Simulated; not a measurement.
Harmonic frequencies (cm⁻¹) at PBE0-D4/def2-TZVP from the program: 92, 114, 115, 152, 199, 211, 267, 486, 508, 541, 683, 687, 717, 736, 828, 911, 930, 1578, 1959, 1966, 2103, 3564, 3660, 3900.

Each molecule was computed in one conformer, which needn't be the lowest.

(1) Which molecule is it?
A. `N#CC[BH][GaH2]`
B. `[SiH3]C1C=C1`
C. `[NH2][GeH]([OH])[SbH2]`
D. `[CH3][AlH][CH]=N`

Answers

(1) C.

Wall times of runs on species here: PBE0-D4/def2-TZVP vibrational analysis (4 runs), 55 s to 2.7 min each. They ran on 2 to 4 threads of various AMD EPYC, Arm Neoverse and Intel Xeon processors. Shared hosts; development build.
